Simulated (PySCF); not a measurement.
Mapped SMILES: `[CH:1]#[C:2][BH:3][PH2:4]` (H(Xn): hydrogen on atom n).

Geometry: PBE0-D3(BJ)/def2-SVP; GIAO shifts from PySCF, gas phase, non-relativistic, averaged over equivalent atoms.

At PBE0/pcSseg-1 (95 basis functions, 4.6 s wall time on 1 thread of an x86-64 server CPU, shared host):
```
atoms  δ (ppm)
   C1    144.4
   C2     95.2
   B3     73.9
   P4   -144.4
H(B3)     7.61
H(C1)     5.70
H(P4)     3.64
```

Referencing at the same level of theory: 13C (184.41 ppm) and 1H (31.27 ppm) against TMS; 11B (100.73 ppm) vs BF3·OEt2; H3PO4 for 31P (310.13 ppm).

Question: Estimate the result of repeating the calculation with mPW1PW91/pcSseg-2.

Answer: 
| atoms | δ at mPW1PW91/pcSseg-2 | change |
| --- | --- | --- |
| C1 | 145.8 | +1.4 |
| C2 | 96.8 | +1.6 |
| B3 | 76.6 | +2.7 |
| P4 | -149.2 | -4.8 |
| H(B3) | 7.62 | +0.01 |
| H(C1) | 5.58 | -0.12 |
| H(P4) | 3.67 | +0.03 |

Shifts are taken against calculated references (same method and geometry level): 13C (σref 183.53), 1H (σref 31.29) against TMS; BF3·OEt2 for 11B (σref 99.12); 31P (σref 294.97) vs H3PO4.

The largest change is at P4 (phosphorus bonded to B, 2 H). Cost: 207 basis functions, 12 s wall time on 1 thread of an x86-64 server CPU, shared host.

A carbon bonded to boron is broadened by the quadrupolar boron nucleus and is often missing from a measured spectrum. Experimental scales use liquid or dissolved standards, which lie at an offset from isolated H3PO4.
